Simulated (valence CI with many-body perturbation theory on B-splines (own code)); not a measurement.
Results of a calculation; reference values are marked as such.
Basis-set convergence for Es⁶⁸⁺

Method: relativistic CI+MBPT: three valence electrons over a frozen Dirac-Fock core [Ar] 3d10, radial functions for each j: 9 s, 9 p, 8 d, 6 f, 3 g, 1 h, with the one-electron correlation potential Σ1, the two-electron term Σ2, the three-electron term Σ3, Breit, model QED; selected CI, second order for the rest, scaled by the run's own slope (own B-spline code, finite nucleus).

No measured spectrum was set against this ion. As an estimate, large intervals hold to a few tenths of a per cent, small ones and those within an open d or f shell to about a per cent.

The reference run has the lowest level (4s^2 4p1/2) J=1/2 and an ionisation energy of 5354.03 eV. Its largest variational space holds 9193 state functions.

Levels are named by their leading jj configuration (3d3/2^4 stands for four electrons in 3d with j = 3/2), which in mixed levels can hold well under half, so a name can repeat and another be missing. Letters in brackets count levels of one name in rising energy.

Changed runs:
A. basis 6 s, 6 p, 5 d, 3 f, 1 g
B. basis 5 s, 5 p, 4 d, 2 f

Excitation energies of the reference run in cm⁻¹, and shifts in cm⁻¹:

| Level | Reference | A | B |
| --- | --- | --- | --- |
| (4s 4p1/2^2) J=1/2 | 1369700 | -4.3 | +64 |
| (4s^2 4p3/2) J=3/2 | 3818300 | -72 | -201 |
| (4s 4p1/2 4p3/2) J=3/2 [a] | 5010400 | -239 | -809 |
| (4s 4p1/2 4p3/2) J=5/2 | 5119230 | -83 | -229 |
| (4s 4p1/2 4p3/2) J=3/2 [b] | 5258720 | -14 | +80 |
| (4s 4p1/2 4p3/2) J=1/2 | 5280550 | -16 | +102 |
| (4s^2 4d3/2) J=3/2 | 5881800 | +84 | +779 |
| (4s^2 4d5/2) J=5/2 | 6615910 | +21 | +530 |
| (4p1/2^2 4p3/2) J=3/2 | 6619560 | -93 | -189 |
| (4s 4p1/2 4d3/2) J=3/2 [a] | 6968980 | -220 | -506 |
| (4s 4p1/2 4d3/2) J=5/2 | 7073250 | -74 | +83 |
| (4s 4p1/2 4d3/2) J=1/2 | 7232050 | +38 | +741 |
| Ionisation energy (eV) | 5354.03 | -0.036 | -0.11 |

Run times: 3 timed runs behind this needed 20 to 29 s of wall time each, on one thread of Arm Neoverse V2. The hosts were shared with other jobs, which can slow a run.
